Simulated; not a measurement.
Reaction (formal exchange of groups at the Si–C bond): `N[SiH2][CH2][AlH2]` + `C[SiH2]Cl` → `N[SiH2]C[SiH2]Cl` + `[CH3][AlH2]`

Computed with an electronic-structure code on PBE0-D4/def2-TZVP structures; ΔE is electronic, products minus reactants. CCSD(T)/CBS adds triple-zeta CCSD(T) − MP2 to the extrapolated MP2 energy (def2 sets, frozen cores). This one scheme is used for every species. DFT in def2-TZVPP. Each species was taken in one conformer, which may not be the lowest.

```
             level  ΔE (kJ/mol)
           ωB97X-V          8.5
           ωB97M-V          8.1
     HF/def2-TZVPP         11.9
CCSD(T)/def2-TZVPP          9.4
```

Q: What does CCSD(T)/CBS give? (Best estimate.)

A: the program gave: +8.9 kJ/mol. The listed levels differ from it by -0.4, -0.8, 3.0, 0.5 kJ/mol.

Largest T1 diagnostic among the species: 0.010.

The D4 term adds −3.9 kJ/mol with B3LYP and −2.3 kJ/mol with PBE0; it sums over pairs of atoms, weighted by their polarisabilities, and B3LYP, whose exchange is more repulsive, gets the larger term.

CCSD(T)/CBS has its own doubt, a few kJ/mol and more with outer-core shells, so smaller differences from it don't rank the levels.

B3LYP here is the variant with VWN-RPA as its local correlation; programs differ in this.

Wall times of runs on species here (7 to 13 atoms): PBE0-D4/def2-TZVPP single point (4 runs), 1.2 to 6 s each; PBE0-D4/def2-TZVP vibrational analysis (3 runs), 36 s to 2.1 min each. They ran on 2 to 4 threads of Arm Neoverse V1 (where recorded). Some hosts were shared with other jobs. The program was a development build.
